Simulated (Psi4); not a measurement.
Here is a job for Psi4.
```
memory 2 GB

molecule mol {
0 1
  C    -0.000000   -0.000000   -0.493219
  N     0.000000    0.000000    0.644429
  H    -0.000000   -0.000000   -1.551687
}

set basis def2-tzvpd
set reference rks

energy('b3lyp')
print_variables()
```

What does this run give for the number of basis functions, total energy?


```yaml
number_of_basis_functions: 83
total_energy: -93.464357 Ha
```
